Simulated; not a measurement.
Values are calculated unless marked as measured or tabulated.
Task: These are the eigenvalues of the occupied orbitals of an atom or ion with whole-number occupations (Ry). Level of theory: Dirac Kohn-Sham, LDA (Slater exchange, Perdew-Wang correlation), spin-unpolarised, spherical densities, finite nucleus; Fermi nuclear charge, rms radius of each element as measured or else 0.836 A^(1/3) + 0.57 fm (a radial shooting solver on a logarithmic mesh with Libxc functionals).

orbital  eigenvalue
1s1/2     -7246.637
2s1/2     -1337.518
2p1/2     -1288.886
2p3/2     -1086.927
3s1/2     -345.0230
3p1/2     -322.7486
3p3/2     -277.0345
3d3/2     -240.4919
3d5/2     -230.9032
4s1/2     -99.08059
4p1/2     -89.22033
4p3/2     -77.64572
4d3/2     -61.57624
4d5/2     -59.40749
4f5/2     -38.37467
4f7/2     -37.84260
5s1/2     -35.73105
5p1/2     -31.94888
5p3/2     -29.11019
5d3/2     -23.28763
5d5/2     -22.80769
6s1/2     -17.78854

Which element is it, and in what charge state? The configuration may be excited. Open shells, if any, are shared by 2j + 1.

Result: Z = 86, radon, charge +15: Rn15+ in [Xe] 4f14 5d1 6s2. The list shows which subshells hold electrons but not how many an open one holds; the 1s level, -3623.3 hartree, gives Z - s = 85.1 by -(Z - s)^2/2, which with screening and relativity narrows Z to a few neighbours, and the depths of the outer levels then fix element, charge and occupations together.

Cost: the run behind this took 0.22 s of wall time on one thread (processor not recorded).
